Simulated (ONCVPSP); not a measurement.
**Tc: ONCV pseudisation with PBEsol, scalar-relativistic reference atom.**

Input for ONCVPSP 4.0.1:

```
# ATOM AND REFERENCE CONFIGURATION
# atsym  z   nc   nv     iexc    psfile
  Tc 43.00    8    2  -116133      upf
#
#   n    l    f
    1    0    2.00
    2    0    2.00
    2    1    6.00
    3    0    2.00
    3    1    6.00
    3    2   10.00
    4    0    2.00
    4    1    6.00
    4    2    5.00
    5    0    2.00
#
# PSEUDOPOTENTIAL AND OPTIMIZATION
# lmax
    2
#
#   l,   rc,      ep,       ncon, nbas, qcut
    0    2.55    0.00    4    9    2.70
    1    2.75    0.40    4    9    2.90
    2    2.15    0.00    4    9    8.60
#
# LOCAL POTENTIAL
# lloc, lpopt,  rc(5),   dvloc0
    4    5    1.95    1.00
#
# VANDERBILT-KLEINMAN-BYLANDER PROJECTORs
# l, nproj, debl
    0    2    2.20
    1    1    0.70
    2    1    2.30
#
# MODEL CORE CHARGE
# icmod, fcfact, rcfact
    0    0.00    0.00
#
# LOG DERIVATIVE ANALYSIS
# epsh1, epsh2, depsh
   -2.00    5.00    0.02
#
# OUTPUT GRID
# rlmax, drl
    6.00    0.01
#
# TEST CONFIGURATIONS
# ncnf
    4
# nvcnf
#   n    l    f
    2
    4    2    5.00
    5    0    1.00
#
    2
    4    2    5.00
    5    0    0.00
#
    2
    4    2    4.00
    5    0    0.00
#
    2
    4    2    6.00
    5    0    0.00
#
```

Command:

```bash
oncvpsp.x < Tc.dat > Tc.out
```

Output (shortened: citation, most of the input echo, consistency checks and plot data are left out):

```
ONCVPSP  (Optimized Norm-Conservinng Vanderbilt PSeudopotential)
scalar-relativistic version 4.0.1

#   n    l    f        energy (Ha)
    1    0    2.00    -7.6644335E+02
    2    0    2.00    -1.0935741E+02
    2    1    6.00    -9.7893094E+01
    3    0    2.00    -1.9039075E+01
    3    1    6.00    -1.5276566E+01
    3    2   10.00    -9.1830819E+00
    4    0    2.00    -2.6943232E+00
    4    1    6.00    -1.6647609E+00
    4    2    5.00    -2.4514191E-01
    5    0    2.00    -1.8674847E-01

Reference configufation results
  iterations    25
  all-electron total energy (Ha)   -4.28334315D+03

Begin loop to  construct optimized pseudo wave functions
and semi-local pseudopoentials for all angular momenta

   Wellstate for l =  0  n =  7
     eigenvalue =   2.0133
     asymptotic potential =   2.5133
     half-point radius =  4.4720

Calculating optimized projector #   1

 for l=   0

    Fraction of norm inside rc  0.289773
    Optimizing pswf for qcut=   2.71 a_B^-1,  ecut=   3.67 Ha
    Residual kinetic energy error=  2.76D-04 Ha
 ERROR pspot:  first pseudo wave function has node,          program will stop
 ERROR pspot: try changing psp parameters for this l
```

The run stopped because the optimised pseudo-wave of the first projector has a node, so the radial equation cannot be inverted for a potential.

The run took about 0.38 s on one core of a shared server CPU.
